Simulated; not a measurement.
Consider the redistribution: `BC(F)BC` + `[SiH3]CC1[SiH2][SiH2]1` → `CBC1[SiH2][SiH2]1` + `BC(F)C[SiH3]`.

Isolated molecules relaxed with PBE0-D4/def2-TZVP; ΔE leaves out vibrations. CBS: MP2 limit from def2 TZ/QZ plus the TZ coupled-cluster correction, frozen cores. DFT in def2-TZVPP. B3LYP here is the variant with VWN-RPA as its local correlation; programs differ in this. One conformer a species, not always the lowest.

```json
{"level": "r2SCAN-D4", "ΔE (kJ/mol)": "-53.5"}
{"level": "PBE0-D4", "ΔE (kJ/mol)": "-50.2"}
{"level": "B3LYP-D4", "ΔE (kJ/mol)": "-45.6"}
{"level": "ωB97M-V", "ΔE (kJ/mol)": "-53.0"}
{"level": "B3LYP", "ΔE (kJ/mol)": "-47.6"}
{"level": "MP2/def2-QZVPP", "ΔE (kJ/mol)": "-59.4"}
{"level": "MP2/CBS(def2)", "ΔE (kJ/mol)": "-59.1"}
{"level": "CCSD/CBS(def2)", "ΔE (kJ/mol)": "-53.6"}
```

(1) What does CCSD(T)/CBS give? (An estimate is asked.)

Largest T1 diagnostic among the species: 0.013.

Answers

(1) The calculation gave: -55.2 kJ/mol. The listed levels differ from it by 1.7, 5.0, 9.6, 2.2, 7.6, -4.2, -3.9, 1.6 kJ/mol.

In def2-TZVPP, CCSD(T) changes the Hartree–Fock value by −7.3 kJ/mol (the triples alone add −1.7 kJ/mol) and MP2 changes it by −11.1 kJ/mol.

CCSD(T)/CBS has its own doubt, a few kJ/mol and more with outer-core shells, so smaller differences from it don't rank the levels.

Wall times of runs on species here: CCSD(T)/def2-TZVPP single point (4 runs), 4.3 s to 12 min each. They ran on 2 to 4 threads of various AMD EPYC and Arm Neoverse processors (where recorded), plus one NVIDIA H100 GPU for one of the runs. Some shared hosts and GPUs; development build.
